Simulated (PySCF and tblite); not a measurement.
C₈H₁₁N, numbered as in [CH3:1][NH:2][CH2:3][c:4]1[cH:5][cH:6][cH:7][cH:8][cH:9]1.

Search: ETKDG and KDG, MMFF94s, GFN2-xTB, 90 starts; geometries at PBE0-D3(BJ)/def2-SVP. Free energies are PBE0-D3(BJ)/def2-SVPD (IEF-PCM, chloroform) single points with GFN2-xTB rigid-rotor and vibrational terms (modes under about 100 cm⁻¹ blended into free rotors). Symmetry numbers and mirror images are counted. Conformers within 3 kcal/mol (GFN2-xTB free energy) were kept, 8 at most. GIAO shieldings: WP04/pcSseg-1 (IEF-PCM, chloroform). Shifts are against TMS (¹H), TMS (¹³C), NH3 (¹⁵N) at the same level. Programs: PySCF with density fitting and tblite.

Task: List the conformer-averaged shifts at 298.15 K.

Result: ¹H: 7.38 (H5/H9, 2H), 7.21 (H6/H8, 2H), 7.14 (H7, 1H), 3.61 (H3, 2H), 2.25 (H1, 3H) ppm. ¹³C: 148.7 (C4), 134.0 (C5/C9), 133.9 (C6/C8), 132.6 (C7), 58.2 (C3), 38.0 (C1) ppm. ¹⁵N: 42.7 (N2) ppm.

Task: How do the conformers differ?

Result: Torsions listed: C1–N2–C3–C4, N2–C3–C4–C5. Of a mirror pair one member is shown.
| conformer | shape | weight % |
| --- | --- | --- |
| 1 | -74°, 148° | 47.2 |
| 2 | -177°, -147° | 33.1 |
| 3 | 62°, -97° | 19.7 |

```json
{"signal": "H1", "1": "2.14", "2": "2.52", "3": "2.04", "average": "2.25"}
{"signal": "H3", "1": "3.70", "2": "3.57", "3": "3.46", "average": "3.61"}
{"signal": "H5/H9", "1": "7.45", "2": "7.43", "3": "7.11", "average": "7.38"}
{"signal": "H6/H8", "1": "7.21", "2": "7.19", "3": "7.24", "average": "7.21"}
{"signal": "H7", "1": "7.13", "2": "7.13", "3": "7.17", "average": "7.14"}
{"signal": "C1", "1": "37.5", "2": "39.6", "3": "36.5", "average": "38.0"}
{"signal": "C3", "1": "57.9", "2": "58.9", "3": "57.8", "average": "58.2"}
{"signal": "C4", "1": "148.9", "2": "149.1", "3": "147.7", "average": "148.7"}
{"signal": "C5/C9", "1": "133.6", "2": "133.5", "3": "135.4", "average": "134.0"}
{"signal": "C6/C8", "1": "133.9", "2": "133.8", "3": "133.9", "average": "133.9"}
{"signal": "C7", "1": "132.5", "2": "132.7", "3": "132.8", "average": "132.6"}
{"signal": "N2", "1": "38.9", "2": "44.1", "3": "49.4", "average": "42.7"}
```

Task: Which signal moves most, for its nucleus, between 150 and 400 K through the change of populations alone?

Result: N2: 41.5 ppm at 150 K, 42.1 ppm at 200 K, 42.5 ppm at 250 K, 42.7 ppm at 298.15 K, 43.0 ppm at 400 K. Exchange is taken as fast throughout; ring flips and hindered rotations can be slow on the NMR time scale at the lower temperatures.

H on N, O and S are left out: they exchange, and hydrogen bonds move them by several ppm. Unscaled ¹⁵N shifts at such levels can be off by tens of ppm; differences between conformers or isomers are more reliable. Shifts are unscaled: against experiment ¹³C can be off by 15 ppm or more and ¹H by 0.8 ppm.


¹⁵N shifts are against a computed isolated NH3 molecule, about 20 ppm from the liquid.

Time and hardware: the calculation behind this (20 atoms in its input) took 5.9 min on one thread of Arm Neoverse V1. The host was shared with other jobs.
